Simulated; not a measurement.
The niobium ion Nb4+, configuration [Ar] 3d10 4s1.5 4p6 4d1 5p0.5 (fractional occupations, a model configuration).

All-electron calculation, scalar-relativistic Kohn-Sham, PBE, spin-polarised, spherical densities, finite nucleus; open shells are filled with parallel spins first (spin-orbit coupling, left out, can overturn this in heavy ions); Fermi nuclear charge, rms radius 4.324 fm. Program: a radial shooting solver on a logarithmic mesh with Libxc functionals.

Energy parts (hartree):
total: -3815.16663
kinetic: 3928.31423
electron-nucleus: -9122.04899
Hartree: 1495.63220
exchange-correlation: -117.06407

Orbitals (lengths in bohr, moments of r in powers of bohr; <r^-3> diverges for s and p1/2):
orbital	occ.	eigenvalue (hartree)	<r^-3>	<1/r>
1s up	1	-693.1208	-	42.40
1s down	1	-693.1165	-	42.40
2s up	1	-98.62982	-	9.526
2s down	1	-98.62134	-	9.526
2p up	3	-88.27619	2346	9.272
2p down	3	-88.26877	2346	9.272
3s up	1	-18.05692	-	3.254
3s down	1	-18.04877	-	3.254
3p up	3	-14.67226	384.5	3.093
3p down	3	-14.66339	384.5	3.093
3d up	5	-9.14266	50.63	2.858
3d down	5	-9.13156	50.65	2.859
4s up	1	-3.97606	-	1.204
4s down	0.5	-3.91635	-	1.207
4p up	3	-3.05909	58.00	1.082
4p down	3	-2.99773	58.28	1.083
4d up	1	-1.73218	5.143	0.8366
4d down	0	-1.67160	5.125	0.8350
5p up	0.5	-1.11625	12.03	0.4543

The highest occupied level is 5p up at -30.375 eV. The configuration is held as typed, so some empty levels lie below it. Spin moment in Bohr magnetons: 2. The electron density at the nucleus is 8.402e+04 e/bohr^3 (large components only). The density falls to 0.001 e/bohr^3 at r = 3.60 bohr.

Run time: the calculation behind this took 0.21 s of wall time on one thread (processor not recorded).
